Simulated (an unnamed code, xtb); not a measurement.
H3PSi3: which of two structures lies lower

Structure a is a singlet given by its coordinates and structure b is a singlet given by its coordinates. Both are isolated molecules in the gas phase, relaxed with B3LYP-D3(BJ)/def2-SVP.

a (Å):

```yaml
atoms:
  - { symbol: P, position_ang: [-3.0684, -0.3280, -0.1289] }
  - { symbol: Si, position_ang: [-3.3750, -2.0955, 1.1605] }
  - { symbol: Si, position_ang: [-1.9230, -0.5256, 2.1265] }
  - { symbol: Si, position_ang: [-0.8800, 0.1718, 0.2247] }
  - { symbol: H, position_ang: [-2.4120, 0.5363, 3.0686] }
  - { symbol: H, position_ang: [-0.4834, 1.5761, -0.0795] }
  - { symbol: H, position_ang: [0.0759, -0.7854, -0.3904] }
```

Close contacts (Å): P1–Si2 2.21, P1–Si4 2.27, Si2–Si3 2.35, Si3–Si4 2.28, Si3–H5 1.50, Si4–H6 1.49, Si4–H7 1.49.

b (Å):

```xyz
7

P    -3.1867    1.0852   -0.5641
Si   -1.8865   -1.1419    1.6876
Si   -2.5659    1.2037    1.5233
Si   -1.7013   -0.5175   -0.4961
H    -3.1166   -1.9371    1.9524
H    -0.7573   -1.6364    2.5300
H    -0.3521   -0.2822   -1.1181
```

Close contacts (Å): P1–Si3 2.18, P1–Si4 2.19, Si2–Si3 2.45, Si2–Si4 2.28, Si2–H5 1.49, Si2–H6 1.49, Si4–H7 1.50.

Energies in hartree; the thermal terms are from B3LYP-D3(BJ)/def2-SVP harmonic frequencies (ideal gas, rigid rotor, one conformer each, 298.15 K, 1 atm) and include the zero-point energy:

```
                               a            b
E, CCSD(T)/def2-SVP  −1209.301569  −1209.298783
    E, MP2/def2-SVP  −1209.231088  −1209.227898
  E, MP2/def2-TZVPP  −1209.754505  −1209.750138
  zero-point energy      0.028460      0.028037
       H(298 K) − E      0.035515      0.035189
       G(298 K) − E     −0.001765     −0.002239
```

Question: Correct the CCSD(T) difference for the basis set by the MP2 change, then work out ΔE, ΔE₀, ΔH and ΔG for a → b in kJ/mol (1 Eh = 2625.50 kJ/mol) and the equilibrium ratio [b]/[a].

Answer: 1. Differences b − a: CCSD(T) +0.002786, MP2 in the small set +0.003190, MP2 in the large set +0.004367 Eh.
2. ΔE = +0.002786 + (+0.004367 − (+0.003190)) = +0.003963 Eh = +10.40 kJ/mol.
3. ΔE₀ = ΔE + ΔZPE = +0.003963 + (−0.000423) Eh = +9.29 kJ/mol.
4. ΔH = ΔE + (−0.000326) Eh = +9.55 kJ/mol.
5. ΔG = ΔE + (−0.000474) Eh = +9.16 kJ/mol, so ΔS = (ΔH − ΔG)/T = +1.3 J/(mol K).
6. kT = 0.9442 mEh, so K = [b]/[a] = exp(−ΔG/kT) = exp(−3.70) ≈ 0.025.

Structure a is favoured at this temperature. An error of 4 kJ/mol in ΔG would change K by a factor of 5. Large T1 diagnostics make the coupled-cluster value less sure. Mirror images and further conformers aren't counted.

Other levels gave ΔE = +4.8 (B3LYP-D3(BJ)/def2-SVP); +25.7 (HF/def2-SVP); +8.4 (MP2/def2-SVP); +7.3 (CCSD(T)/def2-SVP) kJ/mol. The correlated steps freeze 20 core orbitals. Programs: unnamed code.
